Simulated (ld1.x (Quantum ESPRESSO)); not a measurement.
PBE ultrasoft dataset for ruthenium, scalar-relativistic all-electron reference.

ld1.x (Quantum ESPRESSO) 7.5 was run on this input:

```
&input
   title='Ru', zed=44., rel=1, dft='PBE', iswitch=3,
   config='[Kr] 4d7 5s1 5p0',
   nld=3, rlderiv=4.70, eminld=-2.0, emaxld=5.0, deld=0.02
 /
 &inputp
   pseudotype=3, tm=.true., lloc=-1, rcloc=3.40,
   nlcc=.true., new_core_ps=.true., rcore=1.30,
   which_augfun='PSQ', rmatch_augfun_nc=.true.,
   file_pseudopw='Ru.UPF', file_wfcaegen='ae.wfc', file_wfcncgen='nc.wfc', file_beta='beta', file_chi='chi', file_wfcusgen='us.wfc'
 /
6
5S  1  0   1.00   0.00  1.95  2.50  0.0
5S  1  0   0.00   0.55  1.95  2.50  0.0
5P  2  1   0.00   0.00  3.80  4.35  0.0
5P  2  1   0.00   0.45  3.80  4.35  0.0
4D  3  2   7.00   0.00  1.60  1.75  0.0
4D  3  2   0.00   4.65  1.60  1.75  0.0
 &test
   configts(1)='4d7 5s1 5p0'
 /
```

Command:

```bash
ld1.x < Ru.in > Ru.out
```

The program printed (shortened: banner, matrices, multipoles, cross overlaps and the repeated all-electron block are left out):

```
Program LD1 v.7.5
     --------------------------- All-electron run ----------------------------

     Ru
     scalar relativistic calculation

     atomic number is 44.00
     dft =PBE   lsd =0 sic =0 latt =0  beta=0.20 tr2=1.0E-14
     Exchange-correlation= PBE
                           (   1   4   3   4   0   0   0)
     mesh =1233 r(mesh) = 101.06970 a.u. xmin = -7.00 dx = 0.01250
     1 Ry =  13.60569312 eV, c = 137.03599908

     n l     nl                  e(Ry)          e(Ha)          e(eV)
     1 0     1S 1( 2.00)     -1612.3846      -806.1923    -21937.6096
     2 0     2S 1( 2.00)      -231.8268      -115.9134     -3154.1644
     2 1     2P 1( 6.00)      -207.6229      -103.8115     -2824.8535
     3 0     3S 1( 2.00)       -40.8245       -20.4122      -555.4456
     3 1     3P 1( 6.00)       -32.8704       -16.4352      -447.2241
     4 0     4S 1( 2.00)        -5.6131        -2.8066       -76.3706
     4 1     4P 1( 6.00)        -3.4115        -1.7057       -46.4157
     3 2     3D 1(10.00)       -20.0737       -10.0369      -273.1169
     4 2     4D 1( 7.00)        -0.3823        -0.1912        -5.2021
     5 0     5S 1( 1.00)        -0.3116        -0.1558        -4.2393
     5 1     5P 1( 0.00)        -0.0671        -0.0335        -0.9124

     final scf error:  6.1E-15 reached in  31 iterations

     Etot =   -9061.510603 Ry,   -4530.755302 Ha, -123288.132501 eV

     Ekin =    9370.519994 Ry,    4685.259997 Ha,  127492.419439 eV
     Encl =  -21859.366718 Ry,  -10929.683359 Ha, -297411.835423 eV
     Eh   =    3694.086781 Ry,    1847.043390 Ha,   50260.611109 eV
     Exc  =    -266.750660 Ry,    -133.375330 Ha,   -3629.327625 eV

     normalization and overlap integrals

     s(1S/1S) =  1.000000  <r> =   0.0334  <r2> =    0.0015  r(max) =   0.0216
     s(2S/2S) =  1.000000  <r> =   0.1457  <r2> =    0.0250  r(max) =   0.1229
     s(2P/2P) =  1.000000  <r> =   0.1270  <r2> =    0.0197  r(max) =   0.0981
     s(3S/3S) =  1.000000  <r> =   0.4027  <r2> =    0.1856  r(max) =   0.3600
     s(3P/3P) =  1.000000  <r> =   0.4030  <r2> =    0.1888  r(max) =   0.3555
     s(4S/4S) =  1.000000  <r> =   1.0189  <r2> =    1.1771  r(max) =   0.9193
     s(4P/4P) =  1.000000  <r> =   1.1285  <r2> =    1.4617  r(max) =   0.9785
     s(3D/3D) =  1.000000  <r> =   0.3841  <r2> =    0.1767  r(max) =   0.3022
     s(4D/4D) =  1.000000  <r> =   1.7020  <r2> =    3.6414  r(max) =   1.2102
     s(5S/5S) =  1.000000  <r> =   3.3894  <r2> =   13.3290  r(max) =   2.7273
     s(5P/5P) =  1.000000  <r> =   5.3169  <r2> =   33.9885  r(max) =   3.9682

     ------------------------ End of All-electron run ------------------------

     --------------------- Generating US pseudopotential ---------------------

      Generating local potential from pseudized AE potential:
      Matching radius rcloc =   3.4000

      Local pseudo, rcloc= 3.373 Estimated cut-off energy=     2.17 Ry

      Computing core charge for nlcc:

       r > 1.30 : true rho core
      Core charge pseudized with two Bessel functions
      Integrated core pseudo-charge :  12.17
      Wfc-us  5S rcutus= 2.499  Estimated cut-off energy=     6.89 Ry
      Wfc-us  5S rcutus= 2.499  Estimated cut-off energy=     8.13 Ry
      Wfc-us  5P rcutus= 4.331  Estimated cut-off energy=     4.04 Ry
      Wfc-us  5P rcutus= 4.331  Estimated cut-off energy=     6.04 Ry
      Wfc-us  4D rcutus= 1.761  Estimated cut-off energy=    37.03 Ry
      Wfc-us  4D rcutus= 1.761  Estimated cut-off energy=    68.88 Ry

     Q pseudized with Bessel functions
     Expected ecutrho=     173.3914 due to l1=  1   l2=  2

     ------------------- End of pseudopotential generation -------------------

     Computing logarithmic derivative in   4.69773
     Computing logarithmic derivative in   4.69773
     Computing the partial wave expansion
     R is outside the sphere for l=    0 j= 0.00
     R is outside the sphere for l=    0 j= 0.00
     R is outside the sphere for l=    1 j= 0.00
     R is outside the sphere for l=    1 j= 0.00
     R is outside the sphere for l=    2 j= 0.00
     R is outside the sphere for l=    2 j= 0.00

     ---------------------- Testing the pseudopotential ----------------------

     Ru
     scalar relativistic calculation

     atomic number is 44.00   valence charge is  8.00
     dft =PBE   lsd =0 sic =0 latt =0  beta=0.20 tr2=1.0E-14
     mesh =1233 r(mesh) = 101.06970 xmin = -7.00 dx = 0.01250

     n l     nl             e AE (Ry)        e PS (Ry)    De AE-PS (Ry)
     3 2     4D   1( 7.00)       -0.38235       -0.38235        0.00000
     1 0     5S   1( 1.00)       -0.31159       -0.31159        0.00000
     2 1     5P   1( 0.00)       -0.06706       -0.06706        0.00000

     eps = 1.2E-15  iter =  3

     Etot =   -9061.510603 Ry,   -4530.755302 Ha, -123288.132501 eV
     Etotps =   -54.233207 Ry,     -27.116603 Ha,    -737.880369 eV

     Ekin =      26.623503 Ry,      13.311751 Ha,     362.231208 eV
     Encl =     -64.249701 Ry,     -32.124851 Ha,    -874.161715 eV
     Ehrt =      31.551454 Ry,      15.775727 Ha,     429.279404 eV
     Ecxc =     -30.673280 Ry,     -15.336640 Ha,    -417.331234 eV
     (Ecc =     -20.601954 Ry,     -10.300977 Ha,    -280.303864 eV)
     Epseu=     -17.485183 Ry,      -8.742591 Ha,    -237.898030 eV

     ---------------------- End of pseudopotential test ----------------------
```

Note: ghost state, extra bound levels that the all-electron valence spectrum of the same l lacks: s at -26.1 eV. A true bound ghost makes a file unfit for plane-wave use.

Generation and configuration tests took about 2.2 s on one core of a shared server CPU.

Transferability test of the new file with ld1.x, input:

```
&input
   title='Ru', zed=44., rel=1, dft='PBE', iswitch=2,
   config='[Kr] 4d7 5s1 5p0'
 /
 &test
   file_pseudo='Ru.UPF', nconf=8,
   configts(1)='4d7 5s1 5p0',
   configts(2)='4d7 5s0 5p0',
   configts(3)='4d6 5s0 5p0',
   configts(4)='4d5 5s0 5p0',
   configts(5)='4d8 5s0 5p0',
   configts(6)='4d6 5s2 5p0',
   configts(7)='4d4 5s0 5p0',
   configts(8)='4d6 5s1 5p1'
 /
```

```bash
ld1.x < Ru.test.in > Ru.test.out
```

Pseudopotential blocks of its output, shortened (energy terms left out; the distinct warnings before each block abridged to one line each):

```
     ---------------------- Testing the pseudopotential ----------------------

     n l     nl             e AE (Ry)        e PS (Ry)    De AE-PS (Ry)
     3 2     4D   1( 7.00)       -0.38235       -0.38235        0.00000
     1 0     5S   1( 1.00)       -0.31159       -0.31159        0.00000
     2 1     5P   1( 0.00)       -0.06706       -0.06706        0.00000

     eps = 1.2E-15  iter =  3

     Etot =   -9061.510603 Ry,   -4530.755302 Ha, -123288.132501 eV
     Etotps =   -54.233207 Ry,     -27.116603 Ha,    -737.880369 eV

     ---------------------- End of pseudopotential test ----------------------

          ---------------------- Testing the pseudopotential ----------------------

     n l     nl             e AE (Ry)        e PS (Ry)    De AE-PS (Ry)
     3 2     4D   1( 7.00)       -0.92189       -0.92196        0.00006
     1 0     5S   1( 0.00)       -0.77142       -0.77177        0.00035
     2 1     5P   1( 0.00)       -0.44984       -0.45114        0.00130

     eps = 4.6E-15  iter =  9

     Etot =   -9060.974636 Ry,   -4530.487318 Ha, -123280.840289 eV
     Etotps =   -53.696977 Ry,     -26.848489 Ha,    -730.584591 eV
     dEtot_ae =       0.535968 Ry
     dEtot_ps =       0.536230 Ry,   Delta E=      -0.000262 Ry

     ---------------------- End of pseudopotential test ----------------------

          Warning: n=3, l=2 expected 0 nodes, found 1
     ---------------------- Testing the pseudopotential ----------------------

     n l     nl             e AE (Ry)        e PS (Ry)    De AE-PS (Ry)
     3 2     4D   1( 6.00)       -1.77401       -1.78761        0.01361  !
     1 0     5S   1( 0.00)       -1.40128       -1.40489        0.00361
     2 1     5P   1( 0.00)       -0.98924       -0.98655       -0.00269

     eps = 3.2E-16  iter =  9

     Etot =   -9059.637961 Ry,   -4529.818980 Ha, -123262.653900 eV
     Etotps =   -52.354681 Ry,     -26.177341 Ha,    -712.321728 eV
     dEtot_ae =       1.872643 Ry
     dEtot_ps =       1.878525 Ry,   Delta E=      -0.005883 Ry

     ---------------------- End of pseudopotential test ----------------------

          ---------------------- Testing the pseudopotential ----------------------

     n l     nl             e AE (Ry)        e PS (Ry)    De AE-PS (Ry)
     3 2     4D   1( 5.00)       -2.74533       -2.79055        0.04522  !
     1 0     5S   1( 0.00)       -2.11289       -2.12682        0.01393  !
     2 1     5P   1( 0.00)       -1.61922       -1.60932       -0.00990  !

     eps = 2.9E-16  iter =  9

     Etot =   -9057.387242 Ry,   -4528.693621 Ha, -123232.031306 eV
     Etotps =   -50.076165 Ry,     -25.038082 Ha,    -681.320930 eV
     dEtot_ae =       4.123362 Ry
     dEtot_ps =       4.157042 Ry,   Delta E=      -0.033680 Ry

     ---------------------- End of pseudopotential test ----------------------

          ---------------------- Testing the pseudopotential ----------------------

     n l     nl             e AE (Ry)        e PS (Ry)    De AE-PS (Ry)
     3 2     4D   1( 8.00)       -0.23162       -0.22986       -0.00176
     1 0     5S   1( 0.00)       -0.24960       -0.25068        0.00108
     2 1     5P   1( 0.00)       -0.03818       -0.03942        0.00125

     eps = 5.3E-15  iter =  9

     Etot =   -9061.535057 Ry,   -4530.767529 Ha, -123288.465213 eV
     Etotps =   -54.255828 Ry,     -27.127914 Ha,    -738.188142 eV
     dEtot_ae =      -0.024454 Ry
     dEtot_ps =      -0.022621 Ry,   Delta E=      -0.001833 Ry

     ---------------------- End of pseudopotential test ----------------------

          ---------------------- Testing the pseudopotential ----------------------

     n l     nl             e AE (Ry)        e PS (Ry)    De AE-PS (Ry)
     3 2     4D   1( 6.00)       -0.56373       -0.57072        0.00699  !
     1 0     5S   1( 2.00)       -0.38127       -0.38114       -0.00013
     2 1     5P   1( 0.00)       -0.09996       -0.09771       -0.00226

     eps = 1.7E-15  iter =  9

     Etot =   -9061.385604 Ry,   -4530.692802 Ha, -123286.431803 eV
     Etotps =   -54.105208 Ry,     -27.052604 Ha,    -736.138857 eV
     dEtot_ae =       0.124999 Ry
     dEtot_ps =       0.127999 Ry,   Delta E=      -0.003000 Ry

     ---------------------- End of pseudopotential test ----------------------

          ---------------------- Testing the pseudopotential ----------------------

     n l     nl             e AE (Ry)        e PS (Ry)    De AE-PS (Ry)
     3 2     4D   1( 4.00)       -3.81315       -3.91367        0.10053  !
     1 0     5S   1( 0.00)       -2.89250       -2.92565        0.03315  !
     2 1     5P   1( 0.00)       -2.32348       -2.31609       -0.00739  !

     eps = 3.4E-16  iter =  9

     Etot =   -9054.115645 Ry,   -4527.057823 Ha, -123187.518967 eV
     Etotps =   -46.733576 Ry,     -23.366788 Ha,    -635.842691 eV
     dEtot_ae =       7.394958 Ry
     dEtot_ps =       7.499631 Ry,   Delta E=      -0.104673 Ry

     ---------------------- End of pseudopotential test ----------------------

          ---------------------- Testing the pseudopotential ----------------------

     n l     nl             e AE (Ry)        e PS (Ry)    De AE-PS (Ry)
     3 2     4D   1( 6.00)       -0.67286       -0.68640        0.01353  !
     1 0     5S   1( 1.00)       -0.45387       -0.45593        0.00206
     2 1     5P   1( 1.00)       -0.15422       -0.15300       -0.00122

     eps = 7.5E-15  iter = 12

     Etot =   -9061.095102 Ry,   -4530.547551 Ha, -123282.479317 eV
     Etotps =   -53.811993 Ry,     -26.905997 Ha,    -732.149469 eV
     dEtot_ae =       0.415501 Ry
     dEtot_ps =       0.421213 Ry,   Delta E=      -0.005712 Ry

     ---------------------- End of pseudopotential test ----------------------
```
